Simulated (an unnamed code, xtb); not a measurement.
**CH4ClSiSn+: which of two structures lies lower**

Structure X: a singlet given by its coordinates. Structure Y: a singlet given by its coordinates. Both are isolated ions in the gas phase, relaxed with PBE0-D3(BJ)/def2-SVP.

X (Å):

```xyz
8

C    -0.6132    1.0770    0.0810
Cl    1.7977   -1.2138   -0.0700
Si    0.7636    0.5190   -1.0269
Sn    3.3393    0.8537   -0.5851
H    -1.0780    1.9728   -0.3636
H    -0.2634    1.3294    1.0918
H    -1.3811    0.2901    0.1479
H     0.3561   -0.0110   -2.3555
```

Close contacts (Å): C1–Si3 1.85, Cl2–Si3 2.23, Cl2–Sn4 2.63, Si3–Sn4 2.63, C1–H5 1.10, C1–H6 1.10, C1–H7 1.10, Si3–H8 1.49.

Y (Å):

```xyz
8

C    -1.0203    1.0773    0.2704
Cl   -0.4780   -1.9152    1.2012
Si    0.3680   -0.2351    0.4081
Sn   -0.6717    3.0228   -0.4976
H     1.4222    0.3045    1.3052
H    -1.8245    0.6323   -0.3527
H     0.8905   -0.4957   -0.9580
H    -1.4391    1.2121    1.2900
```

Close contacts (Å): C1–Si3 1.92, C1–Sn4 2.12, Cl2–Si3 2.04, C1–H6 1.11, C1–H8 1.11, Si3–H5 1.49, Si3–H7 1.49.

Question: Which of the two would you expect CCSD(T)/def2-SVP + ΔMP2/def2-TZVPP electronic energies to favour?

Answer: Structure X; the calculation gives E(Y) − E(X) = +11.1 kcal/mol.

How the difference moves with the method:

```json
{"level": "PBE0-D3(BJ)/def2-SVP", "geometry": "PBE0-D3(BJ)/def2-SVP", "E(Y) − E(X) (kcal/mol)": "+17.4", "departure from the last row (kcal/mol)": "+6.3", "job, with rough time for the two": "optimisation, 2.3 min"}
{"level": "HF/def2-SVP", "geometry": "PBE0-D3(BJ)/def2-SVP", "E(Y) − E(X) (kcal/mol)": "+7.8", "departure from the last row (kcal/mol)": "−3.3", "job, with rough time for the two": "part of the CCSD(T) run"}
{"level": "MP2/def2-SVP", "geometry": "PBE0-D3(BJ)/def2-SVP", "E(Y) − E(X) (kcal/mol)": "+9.9", "departure from the last row (kcal/mol)": "−1.1", "job, with rough time for the two": "part of the CCSD(T) run"}
{"level": "CCSD(T)/def2-SVP", "geometry": "PBE0-D3(BJ)/def2-SVP", "E(Y) − E(X) (kcal/mol)": "+11.5", "departure from the last row (kcal/mol)": "+0.4", "job, with rough time for the two": "single point"}
{"level": "CCSD(T)/def2-SVP + ΔMP2/def2-TZVPP", "geometry": "PBE0-D3(BJ)/def2-SVP", "E(Y) − E(X) (kcal/mol)": "+11.1", "departure from the last row (kcal/mol)": "", "job, with rough time for the two": "single point, 1.8 min"}
```

None of the levels shown reverses the order. The largest departure from CCSD(T)/def2-SVP + ΔMP2/def2-TZVPP is that of PBE0-D3(BJ)/def2-SVP, 6.3 kcal/mol. Levels run at GFN2-xTB geometries aren't shown. The last row adds to CCSD(T) the change of the MP2 difference between the two basis sets, here −0.4 kcal/mol.

With harmonic frequencies from PBE0-D3(BJ)/def2-SVP (ideal gas, rigid rotor, one conformer each, 298.15 K, 1 atm): on the last row, ΔE + ΔZPE = +9.3 kcal/mol. A mode under 50 cm⁻¹ makes harmonic enthalpies and free energies unreliable, so none is given.

The correlated steps freeze 15 core orbitals; the filled d shell of Sn is correlated, in a basis made for valence electrons. Atoms past krypton carry core potentials in the def2 sets and no spin–orbit term is included. Programs: unnamed code; the last row on 1 thread of AMD EPYC (Zen 3) on a shared host.

Cost: 12 timed runs behind this (inputs of 8 atoms) took 0.56 s to 6.2 min of wall time each (median 28 s), on one thread of AMD EPYC (Zen 3). The machines were shared, and the unnamed code was a development build.
